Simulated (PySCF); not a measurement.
Predicted microwave data (CAM-B3LYP/def2-SVPD in PySCF (dipole) on a GFN2-xTB geometry, gas phase) for one isomer of C5H12N2:

| Property | Result |
| --- | --- |
| Rotational constants | A = 5238, B = 1321, C = 1219 MHz |
| Dipole components | \|μa\| = 0.10 D, \|μb\| = 1.54 D, \|μc\| = 1.00 D |
| Inertial defect | -64.43 u·Å² |
| κ | -0.95 |

**Question.** Which candidate fits, each taken in the one conformer that was computed?
A. `[CH3:1][C@H:2]1[CH2:3][CH2:4][NH:5][N:6]1[CH3:7]` with C1–C2–C3–C4 116°, C2–C3–C4–N5 -16°, C3–C4–N5–N6 31°, C4–N5–N6–C7 91°
B. `[CH3:1][CH2:2][NH:3][N:4]=[C:5]([CH3:6])[CH3:7]` with C1–C2–N3–N4 -81°, C2–N3–N4–C5 158°
C. `[NH2:1][N:2]1[CH2:3][CH2:4][CH2:5][CH2:6][CH2:7]1` with H–N1–N2–C3 -164° and 77°, N1–N2–C3–C4 172°, N2–C3–C4–C5 59°, C3–C4–C5–C6 -56°, C4–C5–C6–C7 56° (1-aminopiperidine)

**Answer.** B. It is CCNN=C(C)C, a near-prolate asymmetric top, point group C1. The candidates at the same level (rigid rotor, commonest isotopes):

```csv
SMILES,A (MHz),B (MHz),C (MHz),μa (D),μb (D),μc (D),Δ (u·Å²),point group,rotor
C[C@H]1CCNN1C,3326,2815,2022,1.08,0.82,0.96,-81.63,C1,asymmetric top
CCNN=C(C)C,5238,1321,1219,0.10,1.54,1.00,-64.43,C1,near-prolate asymmetric top
NN1CCCCC1,4558,2332,1696,0.54,1.20,0.91,-29.67,–,asymmetric top
```

`C[C@H]1CCNN1C` has B 113 % too high; `NN1CCCCC1` has B 76 % too high. No structure here is proved a minimum.

Cost: 3 timed runs behind this (TDDFT CAM-B3LYP/def2-SVPD; inputs of 19 atoms) needed 2 to 2.2 min of wall time each, on one thread (processor not recorded).
